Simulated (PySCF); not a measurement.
# Run times: darmstadtium in even-tempered 18s12p5d4f4g

Measured wall times of calculations with PySCF 2.14 in an uncontracted even-tempered set (18 s from 39 bohr⁻², ratio 2.2; 12 p from 51 bohr⁻², ratio 2.2; 5 d from 200 bohr⁻², ratio 2.4; 4 f from 290 bohr⁻², ratio 2.4; 4 g from 440 bohr⁻², ratio 2.4), with the non-relativistic Hamiltonian (point nucleus), run from one Python driver. Hardware: 1 thread of Neoverse-N1 on a shared host, 1.3 GiB allowed. The two-electron integrals over 143 functions were computed once and kept in memory (1.9 CPU seconds with the set-up); the times below exclude them. Kohn-Sham runs start from converged Hartree-Fock orbitals.

Launch command (the driver calls PySCF for each step listed in the task file):

```bash
OMP_NUM_THREADS=1 python atomrun2.py TASK.json OUT
```

```tsv
species	step	iterations	wall time (s)
Ds⁹²⁺ [Ar]	UHF with spin-orbit constants	1	24
Ds⁹²⁺ [Ar]	LDA	4	1.1
Ds⁹²⁺ [Ar]	PBE	3	1.1
Ds⁹²⁺ [Ar]	PBE0	3	3.1
Ds⁹²⁺ [Ar]	r2SCAN	3	2.8
Ds⁹²⁺ [Ar]	revPBE	3	1.1
Ds⁹²⁺ [Ar]	MN15	4	5.8
Ds⁹²⁺ [Ar]	MP2 (16 electrons)		6.1
Ds⁹³⁺ [Ne] 3s2 3p5	UHF with spin-orbit constants	4	25
Ds⁹³⁺ [Ne] 3s2 3p5	LDA	4	1.1
Ds⁹³⁺ [Ne] 3s2 3p5	PBE	3	1.1
Ds⁹³⁺ [Ne] 3s2 3p5	PBE0	4	3.8
Ds⁹³⁺ [Ne] 3s2 3p5	r2SCAN	4	3.4
Ds⁹³⁺ [Ne] 3s2 3p5	revPBE	3	1.1
Ds⁹³⁺ [Ne] 3s2 3p5	MN15	4	5.8
Ds⁹³⁺ [Ne] 3s2 3p5	MP2 (15 electrons)		6
Ds⁹⁴⁺ [Ne] 3s2 3p4	UHF with spin-orbit constants	4	25
Ds⁹⁴⁺ [Ne] 3s2 3p4	LDA	4	1.1
Ds⁹⁴⁺ [Ne] 3s2 3p4	PBE	3	1.1
Ds⁹⁴⁺ [Ne] 3s2 3p4	PBE0	4	3.8
Ds⁹⁴⁺ [Ne] 3s2 3p4	r2SCAN	4	3.4
Ds⁹⁴⁺ [Ne] 3s2 3p4	revPBE	3	1.1
Ds⁹⁴⁺ [Ne] 3s2 3p4	MN15	4	5.8
Ds⁹⁴⁺ [Ne] 3s2 3p4	MP2 (14 electrons)		5.7
```

Peak memory of the process: 1 GiB. Times on a shared host vary from run to run.
